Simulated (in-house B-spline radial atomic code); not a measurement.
# Binding energies in At⁸⁺

NIST's tabulated ground configuration is [Xe] 4f14 5d9; each binding energy is the energy of the ion with one electron taken from that subshell, relaxed, less that of the parent. Method: Dirac-Hartree-Fock, average of configuration, Fermi nucleus of rms radius 5.53912 fm. Calculated with a radial B-spline atomic code at the basis-set limit. Energies include first-order Breit, QED and recoil terms.

| subshell | X-ray name | binding energy (eV) | -ε (eV) | relaxation (eV) |
| --- | --- | --- | --- | --- |
| 1s | K | 95842.5 | 96495.4 | 94.1 |
| 2p1/2 | L2 | 16899.5 | 17032.9 | 60.3 |
| 3s | M1 | 4441.1 | 4485.9 | 29.4 |
| 3p1/2 | M2 | 4122.6 | 4168.0 | 30.8 |
| 3p3/2 | M3 | 3537.5 | 3574.0 | 28.2 |
| 4s | N1 | 1166 | 1180.8 | 11.1 |
| 4p1/2 | N2 | 1026 | 1040.4 | 11.2 |
| 4p3/2 | N3 | 878.7 | 890.1 | 9.8 |
| 4f5/2 | N6 | 326.1 | 335.6 | 9.7 |
| 4f7/2 | N7 | 319.8 | 328.9 | 9.5 |
| 5s | O1 | 315.5 | 318.4 | 2.2 |
| 5p1/2 | O2 | 263.1 | 265.7 | 2.0 |
| 5p3/2 | O3 | 232.5 | 234.4 | 1.6 |
| 5d | O4,5 | 151.8 | 152.9 | 1.1 |

Relaxation = -ε minus the binding energy without Breit, QED and recoil terms.

Emission lines follow as differences of binding energies, with λ = 12398.42 eV·Å / E:

| line | holes | energy (eV) | wavelength (Å) |
| --- | --- | --- | --- |
| K-L2 | 1s → 2p1/2 | 78943.0 | 0.15706 |
| K-M3 | 1s → 3p3/2 | 92305.0 | 0.13432 |

(1) What does it cost to remove both a 4p3/2 and a 4f7/2 electron?

## Answers

(1) 1237.9 eV, which is 39.46 eV more than the two single binding energies together.

Run times: 34 timed runs behind this took 1.3 to 1.8 s of wall time each (median 1.4 s), on one thread (processor not recorded).
